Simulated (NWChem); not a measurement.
```json
[
 {"": "A", "SMILES": "C=C=COC", "formula": "C4H6O", "geometry optimised at": "B3LYP/6-31G* (spherical d)"},
 {"": "B", "SMILES": "Cl[Si@@H](O)[SiH3]", "formula": "Si2H5OCl", "geometry optimised at": "PBE-D3(BJ)/def2-SVP"},
 {"": "C", "SMILES": "N[Si]O", "formula": "SiNH3O, singlet", "geometry optimised at": "PBE0/def2-SVP"},
 {"": "D", "SMILES": "C(=C)(OC=C)F", "formula": "C4H5FO", "geometry optimised at": "B3LYP/6-31G* (spherical d)"}
]
```

Q: Rank by solvation free energy in water, lowest first, as NWChem gives it at M05-2X/def2-SVP with SMD on gas-phase geometries. Flexible species stand in one conformer each, which need not be the lowest.

A: C (-7.5 kcal/mol), B (-2.9 kcal/mol), A (-0.3 kcal/mol), D (1.0 kcal/mol)
